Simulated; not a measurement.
Reactions of CH9AlSi3, SMILES `[SiH3]C[SiH]1[AlH][SiH2]1`.

Computed with an electronic-structure code on PBE0-D4/def2-TZVP structures; ΔE is electronic, products minus reactants. CBS: MP2 limit from def2 TZ/QZ plus the TZ coupled-cluster correction, frozen cores. This one scheme is used for every species, atoms too. DFT in def2-TZVPP. Open shells (•) are unrestricted, without spin–orbit coupling. Spin–orbit coupling would lower the free atoms: a little for Al, C, Si. Bonds to Ge are less sure, by a few kJ/mol each and by 10 to 20 or more in all where they break to atoms, as the def2 sets lack core-valence functions. Scalar relativity is left out up to krypton. Each species was taken in one conformer, which may not be the lowest. Close contacts that the SMILES don't draw, and that count in the energies: H···Al 1.99 Å in `[AlH2][SiH2][SiH]1C[SiH2]1`; H···Al 1.93 Å in `F[SiH]1[AlH][SiH2]1`; H···Al 1.90 Å in `C[Si]1([SiH3])[BH][AlH]1`.

| reaction | CCSD(T)/CBS(def2) (kcal/mol) |
| --- | --- |
| `[SiH3]C[SiH]1[AlH][SiH2]1` → Al• + C• + 9 H• + 3 Si• | 1006.9 |
| `[SiH3]C[SiH]1[AlH][SiH2]1` → `[AlH2][SiH2][SiH]1C[SiH2]1` | ? |
| `[SiH3]C[SiH]1[AlH][SiH2]1` + H₂ → `C[SiH]1[AlH][SiH2]1` + SiH₄ | -3.2 |
| `[SiH3]C[SiH]1[AlH][SiH2]1` + H–F → `F[SiH]1[AlH][SiH2]1` + `C[SiH3]` | ? |
| `[SiH3]C[SiH]1[AlH][SiH2]1` + `C#C[SiH2][AlH2]` → `C#C[SiH2][AlH][SiH3]` + `C[SiH]1[AlH][SiH2]1` | -4.3 |
| `[SiH3]C[SiH]1[AlH][SiH2]1` → `C[SiH]1[AlH][SiH2]1` + `[SiH2]` | ? |
| `[SiH3]C[SiH]1[AlH][SiH2]1` → `[SiH3][SiH2][SiH]1[CH2][AlH]1` | 6.2 |
| `[SiH3]C[SiH]1[AlH][SiH2]1` + `[CH3][Ge][OH]` → `[CH3][Ge][O][SiH3]` + `C[SiH]1[AlH][SiH2]1` | -22.0 |
| `[SiH3]C[SiH]1[AlH][SiH2]1` + CH₄ → `C[SiH]1[AlH][SiH2]1` + `C[SiH3]` | 3.4 |
| `[SiH3]C[SiH]1[AlH][SiH2]1` + `C[SiH]1[BH][AlH]1` → `C[Si]1([SiH3])[BH][AlH]1` + `C[SiH]1[AlH][SiH2]1` | -11.2 |

(1) Fill in the missing values. (Best estimate.)

Largest T1 diagnostic: 0.018, for Al•.

## Answers

(1) The program gave: `[SiH3]C[SiH]1[AlH][SiH2]1` → `[AlH2][SiH2][SiH]1C[SiH2]1`: +0.2 kcal/mol; `[SiH3]C[SiH]1[AlH][SiH2]1` + H–F → `F[SiH]1[AlH][SiH2]1` + `C[SiH3]`: -28.8 kcal/mol; `[SiH3]C[SiH]1[AlH][SiH2]1` → `C[SiH]1[AlH][SiH2]1` + `[SiH2]`: +57.9 kcal/mol.

Wall times of runs on species here (2 to 14 atoms): PBE0-D4/def2-TZVPP single point (17 runs), 0.05 to 6.5 s each on 2 to 4 threads; PBE0-D4/def2-TZVP relaxation (17 runs), 0.15 s to 3.1 min each on 2 to 4 threads; CCSD(T)/def2-TZVPP single point (17 runs), 0.1 s to 10 min each on 2 to 4 threads, plus one NVIDIA H100 GPU for 2 of the runs; PBE0-D4/def2-TZVP vibrational analysis (14 runs), 0.15 s to 7.9 min each on 2 to 4 threads. They ran on various AMD EPYC, Arm Neoverse and Intel Xeon processors (where recorded). Some hosts and some GPUs were shared with other jobs. The program was a development build.
